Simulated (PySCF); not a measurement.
Values are calculated unless marked as measured or tabulated.
# Si2GeH3ClOF3

Si2GeH3ClOF3 is a small molecule (built as: Ge site whose three back bonds go to SiH3, Cl, OSiF3), neutral, doublet. The structure, one conformer, was relaxed in the gas phase by PBE0-D3(BJ)/def2-SVP. No frequency run checks that it is a minimum.

SMILES: F[Si](F)(F)[O][Ge]([SiH3])[Cl]

```xyz
11

Ge   -0.620   -1.004    0.494
Si   -2.435    0.066   -0.723
Cl    0.323   -2.399   -0.893
O     0.594    0.312    0.695
Si    2.195    0.497    0.788
F     2.894   -0.756    1.487
F     2.855    0.688   -0.650
F     2.544    1.791    1.651
H    -3.031    1.105    0.164
H    -3.428   -0.997   -1.045
H    -1.858    0.669   -1.958
```
Atoms count from 1 in this order.

EPR values by unrestricted B3LYP, IGLO-III on Cl F O Si, def2-TZVP-core on Ge, pcH-1 on H (-core: s and p functions uncontracted, three tight s functions added).

**Question.** Predict g and the largest hyperfine couplings. Where does the spin sit?

**Answer.** g = 1.9926, 2.0024, 2.0152. The spin sits on Ge1 (61 %, bonded to 1 Cl + 1 O + 1 Si) by Mulliken populations.
| atom | isotope | isotropic (MHz) | dipolar, principal values (MHz) |
| --- | --- | --- | --- |
| Ge1 | 73Ge | -262.1 | -50.5, 24.5, 26.1 |
| Si2 | 29Si | -170.4 | -55.2, 26.6, 28.6 |
| Cl3 | 35Cl | 13.5 | -22.7, -19.7, 42.5 |
| H11 | 1H | 51.1 | -3.9, 0.5, 3.4 |
| O4 | 17O | -16.7 | -24.6, 12.2, 12.4 |
| F7 | 19F | 6.8 | -3.8, -3.4, 7.2 |

**Question.** How do the isotropic couplings move with BHandHLYP?

**Answer.** Ge1 -262.1 to -280.2 MHz, Si2 -170.4 to -168.4 MHz, Cl3 13.5 to 16.3 MHz, H11 51.1 to 52.3 MHz.

Hyperfine couplings lack scalar relativity, which matters from Cu on.

Time and hardware: of two timed runs behind this (inputs of 11 atoms), the shorter needed 6.4 min of wall time and the longer 6.7 min, on one thread of Arm Neoverse V2. The hosts were shared with other jobs, which can slow a run.
